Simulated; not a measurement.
Reactions of C2H5BO3, SMILES `C=C(O)B(O)O`.

Calculated with an electronic-structure code (gas phase, PBE0-D4/def2-TZVP geometries, no zero-point term in ΔE). CCSD(T)/CBS is the MP2 limit (def2-TZVPP, def2-QZVPP) plus CCSD(T) − MP2 in def2-TZVPP, frozen cores. This one scheme is used for every species. DFT in def2-TZVPP. def2 core potentials past Kr. For Te outer-core shells are correlated without core-valence functions, which leaves a few kJ/mol of doubt a bond. Each species was taken in one conformer, which may not be the lowest.

| reaction | CCSD(T)/CBS(def2) (eV) |
| --- | --- |
| `C=C(O)B(O)O` + `N=CF` → `OB(O)F` + `C=C(O)C=N` | ? |
| `C=C(O)B(O)O` + `CC[Te][SiH3]` → `CC[Te]B(O)O` + `C=C(O)[SiH3]` | 0.58 |
| `C=C(O)B(O)O` + `C[SiH2]OC(F)F` → `C[SiH2]OB(O)O` + `C=C(O)C(F)F` | -1.14 |
| `C=C(O)B(O)O` + NH₃ → `C=C(N)O` + `OBO` | 0.56 |

(1) Fill in the missing values. (An estimate is asked.)

Largest T1 diagnostic: 0.013, for `N=CF`.

## Answers

(1) The program gave: `C=C(O)B(O)O` + `N=CF` → `OB(O)F` + `C=C(O)C=N`: -1.82 eV.

Wall times of runs on species here: PBE0-D4/def2-TZVP vibrational analysis (8 runs), 7.5 s to 5.2 min each. They ran on 2 to 4 threads of various AMD EPYC and Arm Neoverse processors (where recorded). Some shared hosts; development build.
